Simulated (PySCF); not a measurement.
# Removing the step error of a finite difference

System: C2H3BCl2FN, singlet, geometry from GFN2-xTB. Level: PBE/6-31G, polarisability (PySCF). Sums are taken with unrounded values, so a last digit can differ.

Second differences of the energy in a field along z gave a polarisability along z of 61.513 bohr³ at step 0.005 and 61.964 bohr³ at step 0.02 (atomic units).

Problem. Extrapolate to zero step.

Solution. The leading error of a symmetric difference goes as h², so A(h) = A0 + c h². Then c = (61.964 - (61.513))/(0.02² - 0.005²) = 1200 (atomic units) and A0 = 61.513 - c × 0.005² = 61.483 bohr³. The analytic value from the same program and level is 61.484 bohr³: the smaller step missed it by 0.029, the extrapolation by -0.001.
